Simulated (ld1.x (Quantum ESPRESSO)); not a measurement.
## lawrencium: TM pseudisation with PBE, scalar-relativistic reference atom.

- Element: lawrencium
- Generator: ld1.x (Quantum ESPRESSO) 7.5
- Type: norm-conserving Troullier–Martins (Kleinman–Bylander form)
- Functional: PBE
- Relativity: scalar-relativistic
- Frozen core: [Rn]
- Valence charge: 17
- Reference configuration: 5f14 6d0 7s2 7p1
- Partial waves: 7s (bound): rc 2.30 bohr; 6d (bound, empty): rc 2.05 bohr; 5f (bound): rc 1.10 bohr; 7p (bound): rc 4.20 bohr
- Local potential: the p channel
- Core correction: Bessel-smoothed model core inside 0.70 bohr

What the tests gave:

```
Cutoffs needed      : 230 Ry and over 300 Ry (the cutoffs (Ry, on a coarse ladder) from which the occupation-weighted sum of valence levels, in a spherical-Bessel basis at the reference potential, stays within 10 and 1 mRy of its value at 400 Ry)
Ghost test          : no extra level below or beside the all-electron valence levels (s, d, f, p tested) (spherical-Bessel basis up to 400 Ry, 20 bohr box)
Configuration tests : 1 of 7 tests not solved or not reliable
```

Generation and tests took about 1.8 s on one core of a shared server CPU.
